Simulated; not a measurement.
Isomers of CH$_{8}$O$_{2}$Si$_{2}$, relaxed with PBE0-D4/def2-TZVP; electronic energies, one conformer each and not always the lowest. Functionals use def2-TZVPP; CBS adds triple-zeta CCSD(T) − MP2 to the MP2 limit of def2-TZVPP and def2-QZVPP.

**Question.** Order them by energy at frozen-core CCSD(T)/CBS, lowest first. (An estimate is asked.)
A. `CO[SiH2][SiH2]O`
B. `C[Si](O)(O)[SiH3]`
C. `C[SiH2][SiH](O)O`
D. `C[SiH](O)O[SiH3]`
E. `C[SiH](O)[SiH2]O`
F. `CO[SiH](O)[SiH3]`

**Answer.** D (0.0 kJ/mol), B (113.2 kJ/mol), C (127.3 kJ/mol), E (148.1 kJ/mol), F (220.3 kJ/mol), A (250.3 kJ/mol).

**Question.** How do B3LYP, r2SCAN-D4, HF/CBS(def2), B2PLYP place them (kJ/mol, against `C[SiH](O)O[SiH3]`)? (An estimate is asked.)

**Answer.** The calculation gave: 
```
             isomer  B3LYP  r2SCAN-D4  HF/CBS(def2)  B2PLYP
 `C[SiH](O)[SiH2]O`  146.6      141.7         179.1   151.6
`C[Si](O)(O)[SiH3]`  113.3      105.2         146.7   117.6
 `C[SiH2][SiH](O)O`  126.3      121.2         158.9   131.0
 `CO[SiH](O)[SiH3]`  210.2      213.1         235.1   218.8
  `CO[SiH2][SiH2]O`  240.0      244.1         265.2   248.7
```

B3LYP here is the variant with VWN-RPA as its local correlation; programs differ in this.

Wall-clock times of runs on species here (13 atoms): PBE0-D4/def2-TZVPP single point (6 runs), 1.7 to 4.8 s each; CCSD(T)/def2-TZVPP single point (6 runs), 83 s to 5.9 min each. They ran on 4 threads of various AMD EPYC, Arm Neoverse and Intel Xeon processors (where recorded). Some hosts were shared with other jobs. The program was a development build.
